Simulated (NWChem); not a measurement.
System: BNH$_{4}$OCl$_{2}$; SMILES of its parts N.OB(Cl)Cl

Here is an NWChem input.

```
start job
memory heap 200 mb stack 900 mb global 1100 mb
geometry units angstroms noautoz
  B     -0.311474     0.000218     0.164478
  Cl     0.791998     1.488225    -0.020251
  Cl     0.671106    -1.578355     0.077395
  O     -1.264442     0.069796     1.180626
  H     -0.857568     0.071379     2.051336
  N     -1.200168    -0.006903    -1.187615
  H     -1.825242    -0.816269    -1.178540
  H     -0.597599    -0.057910    -2.010110
  H     -1.756458     0.850106    -1.232077
end
basis spherical
  * library 6-31g*
end
dft
  xc slater vwn_5
  iterations 150
  vectors input atomic output neutral.movecs
end
task dft energy
charge 1
dft
  odft
  mult 2
  vectors input atomic output cation.movecs
end
task dft energy
```

Coordinates come from a PBE0/def2-SVP optimisation.

Ions are spin-unrestricted doublets at the neutral geometry; other ion states weren't tried.

Problem. Give the results of this calculation. (LDA (Slater exchange, VWN5)/6-31G* (spherical d), vertical spin-unrestricted ions.) Quantities: vertical ionisation energy, ΔSCF (eV); −ε(HOMO) (eV).

Solution. 
| Item | Result |
|---|---|
| vertical ionisation energy, ΔSCF (eV) | 9.40 |
| −ε(HOMO) (eV) | 6.11 |
